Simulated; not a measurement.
Harmonic frequencies (cm⁻¹) at PBE0-D4/def2-TZVP from the program: 41, 176, 200, 280, 340, 465, 482, 536, 606, 612, 709, 731, 755, 777, 910, 943, 964, 1019, 1085, 1111, 1376, 2215, 2227, 2426, 2444, 3075, 3133.

Each molecule was computed in one conformer, which needn't be the lowest.

Q: Which molecule is it?
A. `PB1C[SiH2]S1`
B. `[CH2]1[Se][SiH2][SnH2]1`
C. `BrC1C[SiH2]1`
D. `OP[SiH2][SeH]`

A: A.

Wall times of runs on species here: PBE0-D4/def2-TZVP vibrational analysis (4 runs), 74 s to 4.5 min each. They ran on 4 threads of various Arm Neoverse and Intel Xeon processors. Shared hosts; development build.
